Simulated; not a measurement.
`O[SiH2][CH2][GeH3]` → `[CH3][GeH3]` + `O[SiH]`  (silylene formation by 1,1-elimination)

Calculated with an electronic-structure code (gas phase, PBE0-D4/def2-TZVP geometries, no zero-point term in ΔE). CCSD(T)/CBS adds triple-zeta CCSD(T) − MP2 to the extrapolated MP2 energy (def2 sets, frozen cores). This one scheme is used for every species. Functionals use def2-TZVPP. For Ge outer-core shells are correlated without core-valence functions, which leaves a few kJ/mol of doubt a bond. Scalar relativity is left out up to krypton. Each species was taken in one conformer, which may not be the lowest.

CCSD(T)/CBS gives +192.6 kJ/mol.

**Question.** Another level gave +198.6 kJ/mol. Which?
A. CCSD/def2-TZVPP
B. PBE0/def2-TZVPP
C. PBE0-D4/def2-TZVPP
D. PBE-QIDH/def2-TZVPP

**Answer.** C. PBE0-D4 198.6, PBE-QIDH 206.5, PBE0 189.3, CCSD/def2-TZVPP 184.1 kJ/mol.

Largest T1 diagnostic among the species: 0.016.

From BLYP to BHLYP (50 % exact exchange), in def2-TZVPP and without D4, ΔE moves by +39.1 kJ/mol. In def2-TZVPP, CCSD(T) changes the Hartree–Fock value by +6.3 kJ/mol (the triples alone add +1.8 kJ/mol) and MP2 changes it by +23.8 kJ/mol. At CCSD(T), def2-SVP lies −21.8 kJ/mol from the extrapolated value and def2-TZVPP −6.7 kJ/mol.

CCSD(T)/CBS has its own doubt, a few kJ/mol and more with outer-core shells, so smaller differences from it don't rank the levels.

Wall-clock times of runs on species here (4 to 12 atoms): PBE0-D4/def2-TZVPP single point (3 runs), 0.3 to 6.5 s each; CCSD(T)/def2-SVP single point (3 runs), 0.2 to 14 s each; CCSD(T)/def2-TZVPP single point (3 runs), 1 s to 6.7 min each; PBE0-D4/def2-TZVP vibrational analysis (3 runs), 6 s to 4.9 min each. They ran on 2 to 4 threads of Arm Neoverse V2 (where recorded). Some hosts were shared with other jobs. The program was a development build.
